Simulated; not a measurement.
Consider the ligand exchange at the Al–C bond: `CC/C=[CH]/[AlH2]` + `C=N` → `C=[N][AlH2]` + `C=CCC`.

Computed with an electronic-structure code on PBE0-D4/def2-TZVP structures; ΔE is electronic, products minus reactants. CCSD(T)/CBS adds triple-zeta CCSD(T) − MP2 to the extrapolated MP2 energy (def2 sets, frozen cores). This one scheme is used for every species. DFT in def2-TZVPP. B3LYP here is the variant with VWN-RPA as its local correlation; programs differ in this. One conformer a species, not always the lowest.

`CC/C=[CH]/[AlH2]`:

Cartesian coordinates in Å:
```
C 1.890 -1.177 0.031
C 0.508 -1.096 -0.610
C -0.173 0.200 -0.322
C -1.346 0.363 0.306
Al -2.041 2.138 0.599
H 1.819 -1.116 1.119
H 2.529 -0.357 -0.307
H 2.387 -2.115 -0.225
H -0.120 -1.924 -0.269
H 0.616 -1.203 -1.697
H 0.376 1.084 -0.658
H -1.853 -0.550 0.626
H -3.422 2.395 1.341
H -1.170 3.356 0.064
```

`C=N`:

Z-matrix (Å, degrees):
```
C
N 1 1.261
H 1 1.096 2 124.9
H 1 1.092 2 118.8 3 -180.0
H 2 1.021 1 111.0 3 -0.0
```

`C=[N][AlH2]`:

```xyz
7

C     0.708    0.897    0.966
N     0.121    0.151    0.165
Al   -0.706   -0.896   -0.965
H     1.371    0.512    1.756
H     0.603    1.993    0.940
H     0.045   -1.245   -2.309
H    -2.142   -1.412   -0.553
```

`C=CCC`:

Z-matrix (Å, degrees):
```
C
C 1 1.492
C 1 1.525 2 112.5
H 1 1.094 2 109.5 3 122.8
H 1 1.097 2 109.0 3 -120.9
C 2 1.325 1 125.3 3 -120.1
H 2 1.090 1 115.8 3 59.0
H 3 1.093 1 111.1 2 -58.0
H 3 1.092 1 111.2 2 -178.0
H 3 1.092 1 110.9 2 61.6
H 6 1.086 2 121.3 1 -0.7
H 6 1.084 2 121.7 1 179.5
```

```csv
species,B3LYP energy (Eh)
`CC/C=[CH]/[AlH2]`,-400.33704
`C=N`,-94.67340
`C=[N][AlH2]`,-337.75128
`C=CCC`,-157.28855
```

Q: Work out ΔE.

A: ΔE = (-337.75128) + (-157.28855) − (-400.33704) − (-94.67340) = -0.02939 Eh = -0.80 eV. CCSD(T)/CBS gives -0.70 eV.

Largest T1 diagnostic among the species: 0.015.

In def2-TZVPP, CCSD(T) changes the Hartree–Fock value by +0.07 eV (the triples alone add +0.01 eV) and MP2 changes it by +0.05 eV.

Wall times of runs on species here (5 to 14 atoms): PBE0-D4/def2-TZVPP single point (4 runs), 0.8 to 3.4 s each on 2 to 4 threads; PBE0-D4/def2-TZVP relaxation (4 runs), 8.5 to 31 s each on 2 to 4 threads; PBE0-D4/def2-TZVP vibrational analysis (3 runs), 11 s to 1.8 min each on 2 threads; CCSD(T)/def2-TZVPP single point (4 runs), 2.5 s to 3.8 min each on 2 to 4 threads. The processor was Arm Neoverse V1 (where recorded). Some hosts were shared, so the times are rough. The program was a development build.
